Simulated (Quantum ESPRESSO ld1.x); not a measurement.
The run below uses ld1.x (Quantum ESPRESSO 7.5).

```
 &input
    zed=84.0,
    iswitch=1,
    rel=2,
    dft='BLYP',
    config='[He] 2s2 2p3',
    rel_dist='average',
    verbosity='high',
    lsmall=.true.,
    prefix='ld1',
    max_out_wfc=37,
    file_charge='ld1.rho',
 /
```

Output (excerpt):

```
     Program LD1 v.7.5 starts

     --------------------------- All-electron run ----------------------------

     dirac relativistic calculation

     atomic number is 84.00
     dft =BLYP   lsd =0 sic =0 latt =0  beta=0.20 tr2=1.0E-14
     Exchange-correlation= BLYP
                           (   1   3   1   3   0   0   0)
     mesh =2131 r(mesh) = 100.40211 a.u. xmin = -8.00 dx = 0.00800
     1 Ry =  13.60569312 eV, c = 137.03599908

     n l j   nl                  e(Ry)          e(Ha)          e(eV)
     Spin orbit split results
     1 0 0.5 1S 1( 2.00)   -7503.926989793   -3751.963494897-102096.1278405
     2 0 0.5 2S 1( 2.00)   -1820.038351222    -910.019175611 -24762.8832788
     2 1 0.5 2P 1( 1.00)   -1790.060346415    -895.030173207 -24355.0117450
     2 1 1.5 2P 1( 2.00)   -1595.997945952    -797.998972976 -21714.6582776
     Averaged results
     1 0     1S 1( 2.00)   -7503.926989793   -3751.963494897-102096.1278405
     2 0     2S 1( 2.00)   -1820.038351222    -910.019175611 -24762.8832788
     2 1     2P 1( 3.00)   -1660.685412773    -830.342706387 -22594.7761000

     final scf error:  4.4E-16 reached in  13 iterations

     Etot =  -24624.475535 Ry,  -12312.237768 Ha, -335033.057446 eV

     Ekin =   30731.887712 Ry,   15365.943856 Ha,  418128.633306 eV
     Encl =  -56176.172257 Ry,  -28088.086128 Ha, -764315.760547 eV
     Eh   =    1062.392612 Ry,     531.196306 Ha,   14454.587853 eV
     Exc  =    -242.583603 Ry,    -121.291801 Ha,   -3300.518057 eV

     normalization and overlap integrals

     s(1S/1S) =  1.000000  <r> =   0.0155  <r2> =    0.0003  r(max) =   0.0094
     LC norm =  0.89624659 + SC norm =  0.10375341 =  1.00000000
     s(2S/2S) =  1.000000  <r> =   0.0629  <r2> =    0.0047  r(max) =   0.0544
     LC norm =  0.97472083 + SC norm =  0.02527917 =  1.00000000
     s(2P/2P) =  1.000000  <r> =   0.0512  <r2> =    0.0033  r(max) =   0.0402
     LC norm =  0.97482618 + SC norm =  0.02517382 =  1.00000000
     s(2P/2P) =  1.000000  <r> =   0.0598  <r2> =    0.0043  r(max) =   0.0471
     LC norm =  0.97771288 + SC norm =  0.02228712 =  1.00000000

     LC charge =  6.67218677 + SC charge =  0.32781323 =  7.00000000

     ------------------------ End of All-electron run ------------------------
```

Run on one thread of a shared host, so times are rough (Intel(R) Xeon(R) Processor @ 2.60GHz): 0.39 s of CPU time, 0.68 s wall, 13 iterations on 2131 mesh points.
